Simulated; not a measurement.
The nobelium ion No+, 101 electrons, occupied as [Rn] 5f14 7s1.

Calculated with a radial shooting solver on a logarithmic mesh with Libxc functionals: scalar-relativistic Kohn-Sham, LDA (Slater exchange, Perdew-Wang correlation), spin-polarised, spherical densities, finite nucleus; open shells are filled with parallel spins first (spin-orbit coupling, left out, can overturn this in heavy ions); Fermi nuclear charge, rms radius 5.9 fm (estimated from 0.836 A^(1/3) + 0.57 fm).

Energy parts (eV):
| part | energy |
|---|---|
| total | -993868.87 |
| kinetic | 1227696.82 |
| electron-nucleus | -2570647.77 |
| Hartree | 364163.22 |
| exchange-correlation | -15081.14 |

Orbitals (lengths in bohr, moments of r in powers of bohr; r(max) is where P^2 peaks; r(90%) holds 90 % of the orbital's charge):
orbital,occ.,eigenvalue (eV),<r>,r(max),r(90%),<r^2>
1s up,1,-149837.7,0.01162,0.006640,0.0218,0.0001929
1s down,1,-149837.7,0.01162,0.006640,0.0218,0.0001929
2s up,1,-29199.79,0.04873,0.04087,0.0766,0.002841
2s down,1,-29199.79,0.04873,0.04087,0.0766,0.002841
2p up,3,-23258.51,0.04692,0.03613,0.0770,0.002707
2p down,3,-23258.50,0.04692,0.03613,0.0770,0.002707
3s up,1,-7608.709,0.1262,0.1167,0.186,0.01827
3s down,1,-7608.708,0.1262,0.1167,0.186,0.01827
3p up,3,-5997.072,0.1329,0.1222,0.199,0.02053
3p down,3,-5997.072,0.1329,0.1222,0.199,0.02053
3d up,5,-4814.817,0.1216,0.1004,0.188,0.01727
3d down,5,-4814.816,0.1216,0.1004,0.188,0.01727
4s up,1,-2050.826,0.2704,0.2586,0.386,0.08254
4s down,1,-2050.822,0.2704,0.2586,0.386,0.08254
4p up,3,-1526.693,0.2961,0.2817,0.427,0.09953
4p down,3,-1526.689,0.2961,0.2817,0.427,0.09953
4d up,5,-1076.453,0.3058,0.2841,0.451,0.1074
4d down,5,-1076.448,0.3058,0.2841,0.451,0.1074
4f up,7,-626.6347,0.2946,0.2419,0.451,0.1006
4f down,7,-626.6313,0.2946,0.2419,0.451,0.1006
5s up,1,-479.2470,0.5452,0.5233,0.768,0.3324
5s down,1,-479.2464,0.5452,0.5233,0.768,0.3324
5p up,3,-309.4462,0.6209,0.5882,0.882,0.4329
5p down,3,-309.4454,0.6209,0.5882,0.882,0.4329
5d up,5,-153.6388,0.7160,0.6544,1.04,0.5825
5d down,5,-153.6337,0.7160,0.6544,1.04,0.5824
6s up,1,-71.0901,1.206,1.096,1.72,1.628
6s down,1,-71.0519,1.205,1.096,1.72,1.625
6p up,3,-33.0457,1.564,1.352,2.29,2.770
6p down,3,-32.9075,1.557,1.351,2.27,2.743
5f up,7,-13.0799,1.058,0.7855,1.71,1.397
5f down,7,-13.0319,1.052,0.7853,1.70,1.377
7s up,1,-10.3875,3.361,2.923,4.87,12.67
7s down,0,-9.6324,3.382,2.902,4.94,12.89

The highest occupied level is 7s up at -10.387 eV. The density falls to 0.001 e/bohr^3 at r = 4.27 bohr.

Run time: the run behind this took 4.9 s (wall time) on one thread (processor not recorded).
